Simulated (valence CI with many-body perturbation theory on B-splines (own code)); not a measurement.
**Hs101+: electric-dipole lines**

Level of theory: relativistic CI+MBPT: five valence electrons over a frozen Dirac-Fock core [He], a basis of 9 s, 9 p, 8 d, 6 f, 3 g, 1 h functions for each j, with the one-electron correlation potential Σ1, the two-electron term Σ2, the three-electron term Σ3, Breit, model QED; selected CI, second order for the rest (own B-spline code, finite nucleus).

No measured spectrum was set against this ion. As an estimate, large intervals hold to a few tenths of a per cent, small ones and those within an open d or f shell to about a per cent. Among the levels kept, up to 1500 cm⁻¹ of a level comes from second order outside the variational space, and about a tenth of that is noise between levels of different J, which matters for small intervals.

Lines 201 to 250 of 271 in falling wavelength, among levels below 2288.3 Ry, chosen from the strongest by gf and those to the six lowest levels. Wavelengths and rates use the calculated energies. Electric multipoles are in the length gauge, E1 and E2 with the static RPA response of the core. Weak lines are less certain than strong ones. Lines between different terms over intervals too small for the method are left out, as are lines whose strength nearly cancels. The highest levels of a list are the least certain.

Levels are named by their leading jj configuration (3d3/2^4 stands for four electrons in 3d with j = 3/2), which in mixed levels can hold well under half, so a name can repeat and another be missing. Letters in brackets count levels of one name in rising energy.

```csv
λ vac (nm),Upper,Lower,A (s⁻¹),S (a.u.) with core polarisation,S without
0.05903,(2s^2 2p1/2 2p3/2 3d3/2) J=3/2 [a],(2s^2 2p1/2 2p3/2^2) J=5/2,1.52e+14,6.15e-05,6.15e-05
0.05900,(2s^2 2p1/2 2p3/2 3d3/2) J=7/2,(2s^2 2p1/2 2p3/2^2) J=5/2,3.56e+14,2.89e-04,2.89e-04
0.05900,(2s^2 2p1/2 2p3/2 3d3/2) J=5/2 [a],(2s^2 2p1/2 2p3/2^2) J=3/2,3.24e+11,1.97e-07,1.97e-07
0.05899,(2s^2 2p1/2 2p3/2 3d3/2) J=3/2 [a],(2s^2 2p1/2 2p3/2^2) J=3/2,8.66e+14,3.51e-04,3.51e-04
0.05895,(2s^2 2p1/2 2p3/2 3d3/2) J=5/2 [b],(2s^2 2p1/2 2p3/2^2) J=5/2,5.61e+13,3.41e-05,3.41e-05
0.05895,(2s^2 2p1/2 2p3/2 3d3/2) J=1/2 [a],(2s^2 2p1/2 2p3/2^2) J=3/2,8.53e+14,1.73e-04,1.73e-04
0.05893,(2s^2 2p1/2 2p3/2 3d3/2) J=3/2 [b],(2s^2 2p1/2 2p3/2^2) J=5/2,1.10e+15,4.44e-04,4.44e-04
0.05891,(2s^2 2p1/2 2p3/2 3d3/2) J=5/2 [b],(2s^2 2p1/2 2p3/2^2) J=3/2,3.86e+14,2.34e-04,2.34e-04
0.05889,(2s^2 2p1/2 2p3/2 3d3/2) J=3/2 [b],(2s^2 2p1/2 2p3/2^2) J=3/2,4.59e+13,1.85e-05,1.85e-05
0.05884,(2s^2 2p1/2 2p3/2 3d3/2) J=1/2 [b],(2s^2 2p1/2 2p3/2^2) J=3/2,4.60e+14,9.25e-05,9.25e-05
0.05873,(2s 2p1/2^2 2p3/2 3d3/2) J=3/2 [b],(2s 2p1/2^2 2p3/2^2) J=5/2,1.50e+14,5.98e-05,5.98e-05
0.05872,(2s 2p1/2^2 2p3/2 3d3/2) J=5/2 [b],(2s 2p1/2^2 2p3/2^2) J=5/2,2.25e+14,1.35e-04,1.35e-04
0.05818,(2s 2p1/2^2 2p3/2 3p3/2) J=3/2 [a],(2s^2 2p1/2 2p3/2^2) J=1/2,1.13e+12,4.40e-07,4.40e-07
0.05806,(2s 2p1/2^2 2p3/2 3p3/2) J=1/2 [a],(2s^2 2p1/2 2p3/2^2) J=1/2,2.16e+12,4.17e-07,4.17e-07
0.05795,(2s 2p1/2^2 2p3/2 3p3/2) J=7/2,(2s^2 2p1/2 2p3/2^2) J=5/2,3.20e+12,2.46e-06,2.46e-06
0.05789,(2s 2p1/2^2 2p3/2 3p3/2) J=3/2 [a],(2s^2 2p1/2 2p3/2^2) J=5/2,6.47e+12,2.48e-06,2.48e-06
0.05785,(2s 2p1/2^2 2p3/2 3p3/2) J=3/2 [a],(2s^2 2p1/2 2p3/2^2) J=3/2,1.92e+13,7.35e-06,7.36e-06
0.05781,(2s 2p1/2^2 2p3/2 3p3/2) J=5/2 [a],(2s^2 2p1/2 2p3/2^2) J=5/2,1.43e+13,8.19e-06,8.19e-06
0.05778,(2s^2 2p1/2 2p3/2 3d5/2) J=3/2 [a],(2s^2 2p1/2 2p3/2^2) J=1/2,3.58e+13,1.37e-05,1.37e-05
0.05777,(2s 2p1/2^2 2p3/2 3p3/2) J=5/2 [a],(2s^2 2p1/2 2p3/2^2) J=3/2,4.51e+13,2.58e-05,2.58e-05
0.05774,(2s 2p1/2^2 2p3/2 3p3/2) J=1/2 [a],(2s^2 2p1/2 2p3/2^2) J=3/2,3.48e+11,6.62e-08,6.63e-08
0.05769,(2s 2p1/2^2 2p3/2 3p3/2) J=1/2 [b],(2s^2 2p1/2 2p3/2^2) J=1/2,2.16e+15,4.09e-04,4.09e-04
0.05768,(2s 2p1/2^2 2p3/2 3p3/2) J=3/2 [b],(2s^2 2p1/2 2p3/2^2) J=1/2,9.19e+14,3.48e-04,3.48e-04
0.05764,(2s^2 2p1/2 2p3/2 3d5/2) J=3/2 [b],(2s^2 2p1/2 2p3/2^2) J=1/2,6.15e+15,2.32e-03,2.33e-03
0.05762,(2s^2 2p1/2^2 3d5/2) J=5/2,(2s^2 2p1/2^2 2p3/2) J=3/2,7.09e+15,4.01e-03,4.02e-03
0.05760,(2s^2 2p1/2 2p3/2 3d5/2) J=1/2,(2s^2 2p1/2 2p3/2^2) J=1/2,5.03e+15,9.49e-04,9.50e-04
0.05754,(2s^2 2p1/2 2p3/2 3d5/2) J=7/2 [a],(2s^2 2p1/2 2p3/2^2) J=5/2,7.61e+13,5.72e-05,5.72e-05
0.05750,(2s 2p1/2^2 2p3/2 3p3/2) J=5/2 [b],(2s^2 2p1/2 2p3/2^2) J=5/2,6.59e+14,3.71e-04,3.71e-04
0.05749,(2s^2 2p1/2 2p3/2 3d5/2) J=3/2 [a],(2s^2 2p1/2 2p3/2^2) J=5/2,3.88e+14,1.45e-04,1.45e-04
0.05748,(2s^2 2p1/2 2p3/2 3d5/2) J=5/2 [a],(2s^2 2p1/2 2p3/2^2) J=5/2,3.06e+15,1.72e-03,1.72e-03
0.05746,(2s 2p1/2^2 2p3/2 3p3/2) J=5/2 [b],(2s^2 2p1/2 2p3/2^2) J=3/2,8.93e+14,5.02e-04,5.02e-04
0.05745,(2s^2 2p1/2 2p3/2 3d5/2) J=3/2 [a],(2s^2 2p1/2 2p3/2^2) J=3/2,4.20e+15,1.57e-03,1.57e-03
0.05744,(2s^2 2p1/2 2p3/2 3d5/2) J=5/2 [a],(2s^2 2p1/2 2p3/2^2) J=3/2,2.63e+15,1.47e-03,1.47e-03
0.05741,(2s^2 2p1/2 2p3/2 3d5/2) J=5/2 [b],(2s^2 2p1/2 2p3/2^2) J=5/2,1.80e+15,1.01e-03,1.01e-03
0.05741,(2s^2 2p1/2 2p3/2 3d5/2) J=7/2 [b],(2s^2 2p1/2 2p3/2^2) J=5/2,1.14e+16,8.51e-03,8.51e-03
0.05739,(2s 2p1/2^2 2p3/2 3p3/2) J=3/2 [b],(2s^2 2p1/2 2p3/2^2) J=5/2,7.11e+12,2.65e-06,2.65e-06
0.05738,(2s^2 2p1/2 2p3/2 3d5/2) J=5/2 [b],(2s^2 2p1/2 2p3/2^2) J=3/2,7.57e+15,4.23e-03,4.23e-03
0.05737,(2s 2p1/2^2 2p3/2 3p3/2) J=1/2 [b],(2s^2 2p1/2 2p3/2^2) J=3/2,2.06e+14,3.83e-05,3.83e-05
0.05736,(2s 2p1/2^2 2p3/2 3p3/2) J=3/2 [b],(2s^2 2p1/2 2p3/2^2) J=3/2,4.33e+14,1.61e-04,1.62e-04
0.05735,(2s^2 2p1/2 2p3/2 3d5/2) J=3/2 [b],(2s^2 2p1/2 2p3/2^2) J=5/2,7.41e+14,2.76e-04,2.76e-04
0.05731,(2s^2 2p1/2 2p3/2 3d5/2) J=3/2 [b],(2s^2 2p1/2 2p3/2^2) J=3/2,1.71e+13,6.35e-06,6.35e-06
0.05728,(2s^2 2p1/2 2p3/2 3d5/2) J=1/2,(2s^2 2p1/2 2p3/2^2) J=3/2,4.81e+14,8.92e-05,8.93e-05
0.05684,(2s^2 2p1/2^2 5s) J=1/2,(2s^2 2p1/2 2p3/2^2) J=1/2,2.29e+11,4.16e-08,4.16e-08
0.04590,(2s^2 2p1/2^2 4s) J=1/2,(2s^2 2p1/2^2 2p3/2) J=3/2,5.64e+14,5.38e-05,5.38e-05
0.04581,(2s^2 2p1/2 2p3/2 3s) J=3/2 [a],(2s^2 2p1/2^2 2p3/2) J=3/2,1.23e+14,2.34e-05,2.33e-05
0.04579,(2s^2 2p1/2 2p3/2 3s) J=5/2,(2s^2 2p1/2^2 2p3/2) J=3/2,2.67e+14,7.60e-05,7.58e-05
0.04578,(2s^2 2p1/2 2p3/2 3s) J=1/2,(2s^2 2p1/2^2 2p3/2) J=3/2,3.46e+14,3.27e-05,3.27e-05
0.04576,(2s^2 2p1/2 2p3/2 3s) J=3/2 [b],(2s^2 2p1/2^2 2p3/2) J=3/2,1.58e+14,3.00e-05,2.99e-05
0.04456,(2s 2p1/2^2 2p3/2 3p1/2) J=5/2,(2s^2 2p1/2^2 2p3/2) J=3/2,3.07e+15,8.05e-04,8.04e-04
0.04455,(2s 2p1/2^2 2p3/2 3p1/2) J=3/2 [a],(2s^2 2p1/2^2 2p3/2) J=3/2,1.22e+15,2.13e-04,2.13e-04
```

Time and hardware: the run behind this took 2.7 min (wall time) on one thread of Arm Neoverse V2. The host was shared, so the time is rough.
